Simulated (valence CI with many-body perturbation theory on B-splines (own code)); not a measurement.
# Ds38+ in brief

Level of theory: valence CI with perturbative core correlation (CI+MBPT): four valence electrons over a frozen Dirac-Fock core [Xe] 4f14, radial functions for each j: 7 s, 7 p, 8 d, 6 f, 4 g, 1 h, with the one-electron correlation potential Σ1, the two-electron term Σ2, the three-electron term Σ3, Breit, model QED; selected CI, second order for the rest, scaled by the run's own slope (own B-spline code, finite nucleus).

The last digits are not significant, and no measured levels were compared; by estimate large intervals hold to a few tenths of a per cent, small ones and those within an open d or f shell to about a per cent. Only levels of the ground parity were solved; by the run's estimate the other parity begins above the list, which can be wrong where configurations are misplaced.

Levels are named by their leading jj configuration (3d3/2^4 stands for four electrons in 3d with j = 3/2), which in mixed levels can hold well under half, so a name can repeat and another be missing.

Rates and lifetimes use the calculated energies. Strong lines usually hold to 10 to 20 %, long lifetimes can be off by a factor of two.

What is the ground level?

(5d3/2^4) J=0, composition 61 % 5d4 3P + 23 % 5d4 5D + 15 % 5d4 1S.

How well does LS coupling describe the low levels?

Among the lowest 20 levels the leading LS term, summed over configurations, holds 49 % on average. For single configurations the figures are 49 % in LS and 99 % in jj coupling. Terms mix most in the J = 2 level at 304630 cm⁻¹, where the leading one holds 25 %.

What is the ionisation energy?

1371.3 eV; NIST lists 1369 ± 4 eV (theoretical).

Timing: the calculation behind this took 63 s of wall time on one thread of Arm Neoverse V2. The host was shared with other jobs.
